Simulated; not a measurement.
Two members of one family (Series BCl2X), computed with an electronic-structure code in the gas phase. The two geometries come from different levels. Binding counts from free atoms in the multiplicity of their measured ground term, without zero-point energy. The structures are stationary points that may keep the symmetry of their start.

First: BCl2(CCH) (singlet, charge 0, B3LYP-D4/def2-SVP geometry).

```xyz
6

B     0.2554    1.0122   -0.0758
Cl   -0.8146    2.2469    0.5700
Cl    1.7564    1.4912   -0.8524
C    -0.1127   -0.4517    0.0354
C    -0.4112   -1.6294    0.1233
H    -0.6733   -2.6691    0.1995
```

| level | HOMO (eV) | LUMO (eV) | gap (eV) | binding per atom (eV) |
| --- | --- | --- | --- | --- |
| B97M-V/def2-TZVP | -7.59 | -2.92 | 4.67 | 4.50 |
| r2SCANh-D4/def2-TZVP | -8.06 | -2.74 | 5.31 | 4.46 |
| PBE0-D4/def2-SVP | -8.50 | -2.21 | 6.29 | 4.58 |
| HSE06-D4/def2-TZVP | -8.19 | -2.78 | 5.41 | 4.52 |
| BHLYP-D4/def2-TZVP | -9.69 | -1.34 | 8.35 | 4.26 |

Second: BCl2(NCO) (singlet, charge 0, r2SCAN-D4/def2-SVP geometry).

```xyz
6

B    -0.067    0.929   -0.363
Cl   -0.011    1.181   -2.103
Cl   -0.237    2.315    0.703
N     0.022   -0.365    0.168
C     0.106   -1.486    0.590
O     0.188   -2.575    1.006
```

Task: Estimate how these quantities change from the first to the second (second minus first).

Result: 
```csv
level,Δ HOMO (eV),Δ LUMO (eV),Δ gap (eV),Δ binding per atom (eV)
B97M-V/def2-TZVP,-0.37,0.47,0.85,0.34
r2SCANh-D4/def2-TZVP,-0.38,0.43,0.81,0.31
PBE0-D4/def2-SVP,-0.36,0.43,0.79,0.37
HSE06-D4/def2-TZVP,-0.41,0.40,0.81,0.34
BHLYP-D4/def2-TZVP,-0.61,0.43,1.03,0.23
```

Cost: 16 timed runs behind this (inputs of 6 atoms) needed 0.85 to 20 s of wall time each (median 5.8 s), on 2 to 4 threads of Arm Neoverse V2 or Intel Xeon Platinum 8259CL. For example: PBE0-D4/def2-SVP single point (2 runs), 0.85 to 2 s each on 2 to 4 threads; B3LYP-D4/def2-SVP relaxation, 20 s on 2 threads. This isn't a like-for-like benchmark. The hosts were shared, and the program was a development build.
